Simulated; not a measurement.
All-electron atom: the dubnium ion Db11+ in [Xe] 4f14 5d9 5f11 6s2 6p4 (not the ground configuration).

Calculated with a radial shooting solver on a logarithmic mesh with Libxc functionals: scalar-relativistic Kohn-Sham, r2SCAN, spin-polarised, spherical densities, finite nucleus; open shells are filled with parallel spins first (spin-orbit coupling, left out, can overturn this in heavy ions); meta-GGA in the generalised Kohn-Sham scheme; Fermi nuclear charge, rms radius 5.96 fm (estimated from 0.836 A^(1/3) + 0.57 fm).

Energy parts (hartree):
| part | energy |
|---|---|
| total | -39411.8130 |
| kinetic | 49621.8265 |
| electron-nucleus | -102089.0410 |
| Hartree | 13650.6284 |
| exchange-correlation | -595.2270 |

Orbitals (lengths in bohr, moments of r in powers of bohr; r(max) is where P^2 peaks):
orbital  occ.  eigenvalue (hartree)    r(max)       <r^4>      <r>  <1/r>
1s up       1             -5953.273  0.006211   9.321e-08  0.01105  159.7
1s down     1             -5953.263  0.006211   9.321e-08  0.01105  159.7
2s up       1             -1182.434   0.03878  0.00001185  0.04633  37.75
2s down     1             -1182.414   0.03878  0.00001185  0.04633  37.75
2p up       3             -928.2089   0.03475  0.00001276  0.04520  28.73
2p down     3             -928.1874   0.03475  0.00001276  0.04520  28.73
3s up       1             -316.9116    0.1111   0.0004173   0.1202  13.68
3s down     1             -316.8677    0.1111   0.0004172   0.1202  13.68
3p up       3             -248.1656    0.1175   0.0005655   0.1278  11.21
3p down     3             -248.1168    0.1175   0.0005654   0.1278  11.21
3d up       5             -200.3901   0.09694   0.0004487   0.1173  10.19
3d down     5             -200.3433   0.09693   0.0004485   0.1173  10.19
4s up       1             -92.54704    0.2462    0.007910   0.2570  5.993
4s down     1             -92.51095    0.2463    0.007916   0.2571  5.989
4p up       3             -70.16317    0.2699     0.01197   0.2830  5.051
4p down     3             -70.13966    0.2700     0.01196   0.2830  5.049
4d up       5             -51.86401    0.2724     0.01463   0.2923  4.539
4d down     5             -51.83309    0.2725     0.01460   0.2923  4.538
4f up       7             -34.01311    0.2317     0.01407   0.2803  4.190
4f down     7             -33.96291    0.2318     0.01402   0.2802  4.190
5s up       1             -27.69487    0.4968      0.1220   0.5155  2.796
5s down     1             -27.52994    0.4961      0.1213   0.5146  2.805
5p up       3             -20.40122    0.5593      0.2076   0.5857  2.357
5p down     3             -20.20486    0.5586      0.2065   0.5849  2.362
5d up       5             -13.86433    0.6163      0.3576   0.6618  2.019
5d down     4             -13.65650    0.6155      0.3557   0.6609  2.022
5f up       7              -7.69532    0.6960      0.8624   0.7986  1.614
5f down     4              -7.48899    0.6958      0.8722   0.7995  1.614
6s up       1              -9.57251    0.9876       1.907    1.032  1.315
6s down     1              -9.35577    0.9865       1.917    1.033  1.315
6p up       3              -7.39897     1.151       3.541    1.206  1.094
6p down     1              -7.20052     1.154       3.659    1.214  1.085

The highest occupied level is 6p down at -195.94 eV. Summed over all electrons, <r^2> = 27.55 bohr^2, which gives a Langevin (diamagnetic) susceptibility term of -21.8 x 10^-6 cm^3/mol. The density falls to 0.001 e/bohr^3 at r = 2.43 bohr. The spin density at the nucleus is -168.5 e/bohr^3 (1s -22.0, 2s -18.4, 3s -30.1, 4s 125.3, 5s -212.6, 6s -10.7). The electron density at the nucleus is 2.136e+07 e/bohr^3 (large components only).

Time and hardware: the run behind this took 0.27 s of wall time on one thread (processor not recorded).
